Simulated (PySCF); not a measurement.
Ionisation energy of Ra⁵⁷⁺ by level of theory

Ra⁵⁷⁺ [Ar] 3d10 4s2 4p1 [4p1/2^1, M_J = 1/2] → Ra⁵⁸⁺ [Ar] 3d10 4s2, as a difference of total energies. Calculation: PySCF 2.14, in an even-tempered Gaussian basis (16 s from 9.6 bohr⁻², ratio 2.8; 14 p from 12 bohr⁻², ratio 2.8; 8 d from 22 bohr⁻², ratio 2.8; 4 f from 51 bohr⁻², ratio 3); the two-component X2C-1e Hamiltonian. Correlated levels: [Ne] frozen; the 78 highest virtual spinors dropped. "Screened" scales the spin-orbit matrix elements by Boettger's factors to mimic the two-electron term; Breit and QED terms are absent.

```tsv
method	ionisation energy (eV)
GHF (spin-free)	3572.1
GMP2 (spin-free)	3573.0
GHF (screened spin-orbit)	3750.2
GMP2 (screened spin-orbit)	3750.9
```

Breit and QED terms and the two-electron picture change are absent.

The spin-free rows lack the spin-orbit shift.

For comparison: 3762 ± 6 eV (theoretical estimate listed by NIST; NIST Atomic Spectra Database, ionization energies).
